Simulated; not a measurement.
Reactions of BH2I, SMILES `BI`.

Calculated with an electronic-structure code (gas phase, PBE0-D4/def2-TZVP geometries, no zero-point term in ΔE). CCSD(T)/CBS adds triple-zeta CCSD(T) − MP2 to the extrapolated MP2 energy (def2 sets, frozen cores). This one scheme is used for every species. def2 core potentials past Kr. For I, Se outer-core shells are correlated without core-valence functions, which leaves a few kJ/mol of doubt a bond. Scalar relativity is left out up to krypton. One conformer a species, not always the lowest. Close contacts that the SMILES don't draw, and that count in the energies: S···B 2.08 Å in `B[SiH2]SC#N`.

(1) Order these by ΔE at CCSD(T)/CBS, lowest first. (An estimate is asked.)
A. `BI` + `FC([SiH3])B[SiH3]` → `BC([SiH3])B[SiH3]` + `FI`
B. `BI` + CH₃NH₂ → `BNC` + HI
C. `BI` + `C=N[SiH2]C` → `C=NBI` + `C[SiH3]`
D. `BI` + `N#CS[SiH3]` → `B[SiH2]SC#N` + HI
E. `BI` + `N=C(O)[SiH3]` → `B[SiH2]C(=N)O` + HI
F. `BI` + `Cl[SiH2][SeH]` → `B[Se][SiH2]Cl` + HI

Largest T1 diagnostic: 0.015, for `B[SiH2]SC#N`.

## Answers

(1) B (-0.85 eV), C (-0.70 eV), F (-0.18 eV), A (+0.83 eV), D (+0.92 eV), E (+1.17 eV).

Wall-clock times of runs on species here (2 to 15 atoms): PBE0-D4/def2-TZVP relaxation (16 runs), 2 to 67 s each; PBE0-D4/def2-TZVP vibrational analysis (12 runs), 3.6 s to 3.3 min each. They ran on 2 to 4 threads of various AMD EPYC, Arm Neoverse and Intel Xeon processors (where recorded). Some hosts were shared, so the times are rough. The program was a development build.
